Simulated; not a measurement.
Values are calculated unless marked as measured or tabulated.
All-electron atom: Md III in [Rn] 5f13. Code: a radial shooting solver on a logarithmic mesh with Libxc functionals. Model: scalar-relativistic Kohn-Sham, PBE, spin-polarised, spherical densities, finite nucleus; open shells are filled with parallel spins first (spin-orbit coupling, left out, can overturn this in heavy ions); Fermi nuclear charge, rms radius 5.89 fm (estimated from 0.836 A^(1/3) + 0.57 fm); hard spherical wall at 7 bohr.

Unscreened Slater integrals over Kohn-Sham orbitals (hartree). They are taken over the spin-up orbitals. Empty in this configuration: 7s.

integral      value
F0(5f,5f)   0.85351
F2(5f,5f)   0.41821
F4(5f,5f)   0.27181
F6(5f,5f)   0.19922
F0(5f,6p)   0.65523
F2(5f,6p)   0.27969
G2(5f,6p)   0.17871
G4(5f,6p)   0.13150
F0(5f,6s)   0.77464
G3(5f,6s)   0.23551
F0(5f,7s)   0.36252
G3(5f,7s)  0.021394
F0(6p,6p)   0.57361
F2(6p,6p)   0.31254
F0(6p,6s)   0.63508
G1(6p,6s)   0.38180
F0(6p,7s)   0.34838
G1(6p,7s)  0.041395
F0(6s,6s)   0.73208
F0(6s,7s)   0.35826
G0(6s,7s)  0.014957
F0(7s,7s)   0.28923

Derived for the open shells (J is the average intra-shell exchange parameter used in DFT+U). 5f: F4/F2 = 0.650, F6/F2 = 0.476, J = (286 F2 + 195 F4 + 250 F6)/6435 = 0.03456 hartree.

Run time: the calculation behind this took 0.46 s of wall time on one thread of Arm Neoverse N1. The host was shared with other jobs, which can slow a run.
